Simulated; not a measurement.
Cost and result up the ladder for (ClBe-mu-Me)2 (C2H6Be2Cl2) (12 atoms). Total charge 0; singlet. Geometry: PBE-D4/def2-SVP.

Cartesian coordinates in Å:
```
Be 0.4729 0.5025 0.7433
Be -0.6639 -0.6396 -0.4226
C 1.0671 -1.0625 0.0020
C -0.9283 1.1620 -0.2352
Cl 1.1469 1.2753 2.3094
Cl -1.9836 -1.8762 -0.9058
H 1.0372 -1.5135 -1.0190
H 2.0377 -0.5105 0.0077
H 1.1751 -1.9018 0.7169
H -1.8206 1.4377 0.3608
H -0.2717 2.0647 -0.2636
H -1.2686 1.0619 -1.2939
```

The program on 4 threads of Arm Neoverse V1 on a shared host. Times are rough, and most runs start from the orbitals of an earlier one. PBE0-D4/def2-TZVP serves as the yardstick here, not as an exact answer. Differences are given only for rows in sets of like size (and for xTB, whose basis is part of the method), since another set adds its own error. Binding counts from free atoms at the same level (Be singlet, C triplet, Cl doublet, H doublet; other spins of the atoms weren't run), without zero-point energy or a counterpoise term.

Correlated methods freeze 12 core orbitals. The rows differ in basis, and correlated rows in double-zeta sets carry the largest basis error.

Correlated methods converge slowly with the basis, most of all in double-zeta sets.

| level | functions | wall time |
| --- | --- | --- |
| PBE-D4/def2-SVP | 112 | 1.3 s |
| PBE0-D4/def2-SVP | 112 | 1.7 s |
| HF/def2-TZVP | 210 | 2 s |
| MP2/def2-TZVP | 210 | 2.6 s |
| PBE-D4/def2-TZVP (with forces) | 210 | 2.9 s |
| PBE0-D4/def2-TZVP | 210 | 3.7 s |
| r2SCAN-D4/def2-TZVP | 210 | 5.5 s |
| CCSD(T)/def2-SVP | 112 | 9.5 s |
| B97M-V/def2-TZVP | 210 | 11 s |

Problem. Estimate what each level gives for the binding energy per atom (eV).

Solution. 
```csv
level,binding energy per atom (eV),difference from PBE0-D4/def2-TZVP (eV)
PBE-D4/def2-SVP,3.74,–
PBE0-D4/def2-SVP,3.71,–
HF/def2-TZVP,2.83,-0.85
MP2/def2-TZVP,3.57,-0.12
PBE-D4/def2-TZVP (with forces),3.72,0.03
PBE0-D4/def2-TZVP,3.68,0.00
r2SCAN-D4/def2-TZVP,3.71,0.02
CCSD(T)/def2-SVP,3.37,–
B97M-V/def2-TZVP,3.67,-0.02
```
